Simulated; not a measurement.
Species: Mg4+. Configuration: [He] 2p4 3p2 (not the ground configuration). All-electron calculation, scalar-relativistic Kohn-Sham, SCAN, spin-polarised, spherical densities, finite nucleus; open shells are filled with parallel spins first; meta-GGA in the generalised Kohn-Sham scheme; Fermi nuclear charge, rms radius 3.057 fm. Program: a radial shooting solver on a logarithmic mesh with Libxc functionals.

Unscreened Slater integrals over Kohn-Sham orbitals (cm^-1). They are taken over the spin-up orbitals.

integral     value
F0(3p,3p)   112520
F2(3p,3p)    57918
F0(3p,2p)   149760
F2(3p,2p)    32941
G0(3p,2p)    13275
G2(3p,2p)    13939
F0(3p,1s)   168680
G1(3p,1s)    11826
F0(2p,2p)   359210
F2(2p,2p)   169020
F0(2p,1s)   495590
G1(2p,1s)    74817
F0(1s,1s)  1583400

Derived for the open shells (J is the average intra-shell exchange parameter used in DFT+U). 2p: J = F2/5 = 33800 cm^-1; in LS coupling 1D lies 6 F2/25 = 40560 cm^-1 above 3P. 3p: J = F2/5 = 11580 cm^-1; in LS coupling 1D lies 6 F2/25 = 13900 cm^-1 above 3P.

Cost: the run behind this took 0.18 s on one thread (processor not recorded).
